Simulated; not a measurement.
Calculated with an electronic-structure code (gas phase, PBE0-D4/def2-TZVP geometries, no zero-point term in ΔE). CCSD(T)/CBS adds triple-zeta CCSD(T) − MP2 to the extrapolated MP2 energy (def2 sets, frozen cores). Scalar relativity is left out up to krypton. Each species was taken in one conformer, which may not be the lowest.

`FBC[SiH3]` + `[F][Zn][CH2]S` → `FB(F)C[SiH3]` + `S[CH2][ZnH]`  (redistribution)

```csv
species,MP2/def2-TZVPP energy (Eh)
`FBC[SiH3]`,-455.21240
`[F][Zn][CH2]S`,-2315.59249
`FB(F)C[SiH3]`,-554.43635
`S[CH2][ZnH]`,-2216.39724
```

(1) Work out ΔE.

Largest T1 diagnostic among the species: 0.016.

## Answers

(1) ΔE = (-554.43635) + (-2216.39724) − (-455.21240) − (-2315.59249) = -0.02870 Eh = -75.4 kJ/mol. CCSD(T)/CBS gives -67.9 kJ/mol.

From PBE to PBE0 (25 % exact exchange), in def2-TZVPP and without D4, ΔE moves by −6.2 kJ/mol.

Wall times of runs on species here: CCSD(T)/def2-TZVPP single point (2 runs), 1.9 to 2 min each. They ran on 2 to 4 threads of Arm Neoverse V1. Shared hosts; development build.
